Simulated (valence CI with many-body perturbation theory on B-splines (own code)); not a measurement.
## Sg LXXVI: key properties

Computed by configuration interaction combined with many-body perturbation theory (CI+MBPT): three valence electrons over a frozen Dirac-Fock core [Ar] 3d10, a basis of 9 s, 9 p, 8 d, 6 f, 3 g, 1 h functions for each j, with the one-electron correlation potential Σ1 (screened to all orders), the two-electron term Σ2, the three-electron term Σ3, Breit, model QED; selected single and double excitations, second order for the rest, scaled by the run's own slope (own B-spline code, finite nucleus).

The last digits are not significant, and no measured levels were compared; by estimate large intervals hold to a few tenths of a per cent, small ones and those within an open d or f shell to about a per cent.

Levels are named by their leading jj configuration (3d3/2^4 stands for four electrons in 3d with j = 3/2), which in mixed levels can hold well under half, so a name can repeat and another be missing.

Rates and lifetimes use the calculated energies. Strong lines usually hold to 10 to 20 %, long lifetimes can be off by a factor of two.

(1) What is the ground level?

(2) What are the static dipole polarisabilities of the lowest levels?

(3) How well does LS coupling describe the low levels?

(4) Among levels below 1686.1 eV, which E1 lines absorb most strongly from the ground level?

(5) What is the ionisation energy?

## Answers

(1) (4s^2 4p1/2) J=1/2, composition 100 % 4s²4p ²P°, g = 0.647.

(2) (4s^2 4p1/2) J=1/2 0.00372 bohr³, of which the core gives 0.000352.

(3) Among the lowest 20 levels the leading LS term, summed over configurations, holds 64 % on average. For single configurations the figures are 64 % in LS and 98 % in jj coupling. Terms mix most in the J = 3/2 level at 1176.1 eV, where the leading one holds 33 %.

(4) to (4s^2 4d3/2) J=3/2 at 1.263 nm, f = 1.18; to (4s 4p1/2 4p3/2) J=3/2 at 1.379 nm, f = 0.614; to (4s 4p1/2 4p3/2) J=1/2 at 1.374 nm, f = 0.534.

(5) 6570.7 eV; NIST lists 6570 ± 100 eV (theoretical).

Time and hardware: the calculation behind this took 57 s (wall time) on one thread of Arm Neoverse N1. The host was shared, so the time is rough.
